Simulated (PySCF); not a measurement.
**Finite-field polarisability of In⁺ (indium, charge +1)**

[Kr] 4d10 5s2, closed-shell 1S. Computed with PySCF 2.14 in aug-cc-pVDZ-PP with ECP28MDF, with a scalar-relativistic core potential. Frozen: 4s2 4p6 4d10. Energy changes in a uniform field (μhartree):

```csv
axis,F (au),HF,MP2,CCSD,CCSD(T)
x,0.0026,-98.824,-94.907,-92.401,-92.401
x,0.0052,-395.394,-379.722,-369.695,-369.695
```

Q: Derive α along x at CCSD(T) from the two fields.

A: With ΔE = −αF²/2 − γF⁴/24, α = −(16 ΔE(F) − ΔE(2F))/(6F²) = 27.34 bohr³.

Q: And the mean polarisability at each level?

A: HF 29.24, MP2 28.08, CCSD 27.34, CCSD(T) 27.34 bohr³.

A double-zeta set is small for polarisabilities.
